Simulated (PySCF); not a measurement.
Point-charge models of `C[C-](=[NH2+])->[Mo](<-[C-]#[O+])(<-[C-]#[O+])(<-[C-]#[O+])(<-[C-]#[O+])<-[C-]#[O+]` (Mo(C(NH2)Me)(CO)5) against its computed dipole.

Coordinates (PBE0-D3(BJ)/def2-SVP, Å) and charges (e) from the PBE0/pcSseg-1 (def2-TZVP on Mo) density (PySCF):

| atom | x | y | z | Mulliken | ESP-fitted |
| --- | --- | --- | --- | --- | --- |
| Mo1 | -0.136 | 0.068 | -1.000 | -0.6114 | -2.1849 |
| C2 | 0.011 | 0.086 | 1.195 | -0.1049 | +0.6529 |
| C3 | 0.887 | -0.847 | 1.968 | -0.2372 | -0.4745 |
| N4 | -0.664 | 0.914 | 1.959 | -0.2777 | -0.7382 |
| H5 | 0.592 | -1.885 | 1.752 | +0.1730 | +0.1614 |
| H6 | 1.925 | -0.752 | 1.616 | +0.1705 | +0.1600 |
| H7 | 0.864 | -0.690 | 3.062 | +0.1063 | +0.1120 |
| H8 | -1.294 | 1.596 | 1.550 | +0.2313 | +0.3882 |
| H9 | -0.585 | 0.913 | 2.976 | +0.1874 | +0.3692 |
| C10 | -0.258 | 0.037 | -3.022 | +0.3239 | +0.6108 |
| O11 | -0.328 | 0.023 | -4.168 | -0.2404 | -0.3116 |
| C12 | 1.902 | 0.062 | -1.095 | +0.3078 | +0.6197 |
| O13 | 3.048 | 0.052 | -1.128 | -0.2328 | -0.2990 |
| C14 | -2.170 | 0.070 | -0.849 | +0.3016 | +0.6127 |
| O15 | -3.312 | 0.080 | -0.750 | -0.2343 | -0.3022 |
| C16 | -0.139 | 2.105 | -1.027 | +0.2970 | +0.6066 |
| O17 | -0.148 | 3.252 | -1.040 | -0.2350 | -0.3021 |
| C18 | -0.132 | -1.973 | -0.968 | +0.3074 | +0.6185 |
| O19 | -0.126 | -3.119 | -0.946 | -0.2326 | -0.2994 |

Q: Compute μ = Σ q r for each scheme (1 e·Å = 4.803 D) and compare with the dipole of the full density.

A: The full density gives (-0.22, 0.75, 6.50) D, 6.55 D in size; dipole vectors point from the negative to the positive end.

```tsv
scheme	μx	μy	μz	size (D)	share of the full size (%)	angle to the full dipole (°)
Mulliken	0.70	-0.46	4.93	5.00	76	15
ESP-fitted	-0.21	0.74	6.54	6.59	101	0
```

Q: Which set comes closest?

A: Length of the difference vector: ESP-fitted 0.04 D, Mulliken 2.19 D. Closest: ESP-fitted. ESP charges are fitted to the potential around the molecule, whose slowest-falling term is the dipole's. The schemes that divide the density aren't constrained to reproduce the dipole.

Q: With the origin at the mean of the coordinates, (-0.003, 0.000, 0.004) Å, which are the largest single terms, by size, of the ESP-fitted dipole along the direction of the full one?

A: Mo1 +10.33, C10 -8.78, N4 -7.33, O11 +6.18, H9 +5.45 D; all 19 atoms together +6.59 D. The single terms depend on the origin, their sum doesn't.

Q: Give the size of the full dipole in other units.

A: 6.55 D = 2.577 au = 1.364 e·Å = 21.85 × 10⁻³⁰ C·m.

Isolated species at its PBE0-D3(BJ)/def2-SVP geometry, gas phase. Atoms past krypton carry effective core potentials; spin–orbit coupling is left out.

These values come from a run that also computed NMR shieldings. On 2 threads, Intel Xeon Platinum 8375C at 2.90 GHz (x86_64), on a shared host, this took 87 s wall, 3.3 min CPU (grids of density and orbitals included) and 2.4 GiB of memory at its peak.
